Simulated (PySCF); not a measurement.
C7H4O3.
Structure used (GFN2-xTB), in Å, numbered top down from 1:
```
atom  x, y, z in Å
C1    -2.263   -1.903   -0.456
C2    -1.437   -0.926   -0.337
C3    -0.600    0.088   -0.224
C4     0.710   -0.091    0.265
C5     1.842   -0.193    0.678
C6     3.169   -0.343    1.165
O7     3.675   -1.378    1.519
C8    -1.030    1.460   -0.617
O9    -2.118    1.742   -1.044
O10   -0.054    2.358   -0.440
H11   -2.930   -2.185    0.343
H12   -2.327   -2.487   -1.360
H13    3.721    0.619    1.191
H14   -0.359    3.239   -0.707
```

Structure optimised with GFN2-xTB, isolated species.

Take the most abundant isotopes and a rigid rotor. The values belong to one conformer with, in the numbering `[CH2:1]=[C:2]=[C:3]([C:4]#[C:5][CH:6]=[O:7])[C:8](=[O:9])[OH:10]`, C2–C3–C8–O9 0°, C3–C8–O10–H 180°.

Question: What are A, B and C (MHz)?

Answer: Ia = 240.82, Ib = 703.22, Ic = 940.66 u·Å²; 505379 MHz·u·Å²/I gives A = 2099, B = 718.7, C = 537.3 MHz.

Question: Classify the top.

Answer: An asymmetric top; Ray's κ = -0.768.

Question: What does the inertial defect say?

Answer: Not planar: Δ = Ic − Ia − Ib = -3.38 u·Å². For a rigid frame Δ = −2 Σ m c², so Σ m c² = 1.69 u·Å² lies off the ab plane, practically all of it from hydrogen. The atom farthest from that plane is 0.92 Å away.

Question: Where do the levels up to J = 2 lie, in K?

Answer: Above 0(0,0), as E/k:
J = 1: 1(0,1) 0.060, 1(1,1) 0.126, 1(1,0) 0.135
J = 2: 2(0,2) 0.180, 2(1,2) 0.238, 2(1,1) 0.264, 2(2,1) 0.463, 2(2,0) 0.464
Those of J = 1 are B + C, A + C and A + B.

Question: Estimate the classical rotational partition function at 50 K, 100 K and 500 K.

Answer: Point group Cs, symmetry number σ = 1; q = (√π/σ)·√((kT/h)³/(ABC)), k/h = 20836.6 MHz/K: 66200 at 50 K, 187000 at 100 K, 2090000 at 500 K.

No GFN2-xTB frequencies stand behind this structure, so it isn't proved a minimum. These are rigid-rotor constants of the computed structure; measured ground-state constants (B0) also hold zero-point vibration.

Run time: the B3LYP/pcJ-1 indirect spin-spin coupling run behind this (14 atoms in its input) needed 54 s of wall time on one thread of Arm Neoverse V2, with a peak memory of 1.3 GiB. The host was shared, so the time is rough.
